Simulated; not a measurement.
Reactions of FH$_{5}$O$_{4}$Si$_{2}$ (`O[SiH](O)O[SiH](O)F`).

Computed with an electronic-structure code on PBE0-D4/def2-TZVP structures; ΔE is electronic, products minus reactants. CBS: MP2 limit from def2 TZ/QZ plus the TZ coupled-cluster correction, frozen cores. This one scheme is used for every species, atoms too. DFT in def2-TZVPP. No spin–orbit coupling; open shells (•) take unrestricted orbitals. Spin–orbit coupling would lower the free atoms: a little for F, O, Si. Bonds to Ge are less sure, by a few kJ/mol each and by 10 to 20 or more in all where they break to atoms, as the def2 sets lack core-valence functions. Scalar relativity is left out up to krypton. One conformer a species, not always the lowest.

```
                                                                                         reaction  ωB97X-V (kcal/mol)  PBE0-D4 (kcal/mol)  CCSD/CBS(def2) (kcal/mol)  PBE-D4 (kcal/mol)
                  `O[SiH](O)O[SiH](O)F` + `Cl[CH2][GeH3]` → `O[SiH](F)CCl` + `O[SiH](O)[O][GeH3]`                18.7                19.2                       20.7               18.2
                     `O[SiH](O)O[SiH](O)F` + `[NH2][GeH3]` → `O[SiH](F)[NH][GeH3]` + `O[SiH](O)O`                12.9                12.3                       13.0               11.9
                                                 `O[SiH](O)O[SiH](O)F` → F• + 5 H• + 4 O• + 2 Si•              1198.5              1175.6                     1189.1             1203.3
                                           `O[SiH](O)O[SiH](O)F` + H₂ → `O[SiH2]O[SiH](O)O` + H–F                34.8                33.0                       34.2               33.1
                          `O[SiH](O)O[SiH](O)F` + `N[SiH2]F` → `O[SiH](F)N[SiH2]F` + `O[SiH](O)O`                15.3                14.4                       15.2               13.8
                                                  `O[SiH](O)O[SiH](O)F` → `O[SiH](O)F` + `O[Si]O`                66.0                64.5                       65.4               59.0
                                            `O[SiH](O)O[SiH](O)F` → `[OH]`• + `O[SiH]O[SiH](O)F`•               138.4               134.0                      139.4              134.4
                                        `O[SiH](O)O[SiH](O)F` + CH₄ → `C[SiH](O)O[SiH](O)O` + H–F                38.0                35.8                       38.1               35.3
`O[SiH](O)O[SiH](O)F` + `O[SiH](Cl)[SiH](Cl)Cl` → `O[SiH](F)[SiH](Cl)Cl` + `O[SiH](O)O[SiH](O)Cl`                 2.0                 2.1                        2.4                1.7
                  `O[SiH](O)O[SiH](O)F` + `N[SiH](O)Cl` → `O[Si@H](F)N[Si@H](O)Cl` + `O[SiH](O)O`                12.6                11.5                       13.2               10.8
```

(1) Give the CCSD(T)/CBS values in the same order. (An estimate is asked.)

Largest T1 diagnostic: 0.015, for `O[Si]O`.

Results:

(1) Computed: 20.4, 12.7, 1207.1, 34.3, 14.9, 64.9, 141.4, 37.3, 2.3, 12.6 kcal/mol.

Wall-clock times of runs on species here (2 to 15 atoms): PBE-D4/def2-TZVPP single point (23 runs), 0.1 to 16 s each on 2 to 4 threads, plus one NVIDIA H100 GPU for 7 of the runs; PBE0-D4/def2-TZVPP single point (23 runs), 0.05 to 16 s each on 2 to 4 threads, plus one NVIDIA H100 GPU for 7 of the runs; wB97X-V/def2-TZVPP single point (23 runs), 0.15 to 23 s each on 2 to 4 threads, plus one NVIDIA H100 GPU for 7 of the runs; CCSD(T)/def2-TZVPP single point (23 runs), 0.1 s to 4.3 min each on 2 to 4 threads, plus one NVIDIA H100 GPU for 11 of the runs; PBE0-D4/def2-TZVP relaxation (23 runs), 0.15 s to 4.3 min each on 2 to 4 threads, plus one NVIDIA H100 GPU for 10 of the runs; PBE0-D4/def2-TZVP vibrational analysis (13 runs), 0.15 s to 2.2 min each on 2 to 4 threads, plus one NVIDIA H100 GPU for one of the runs. They ran on AMD EPYC 7R13 or Arm Neoverse V1 (where recorded). Some hosts and some GPUs were shared with other jobs. The program was a development build.
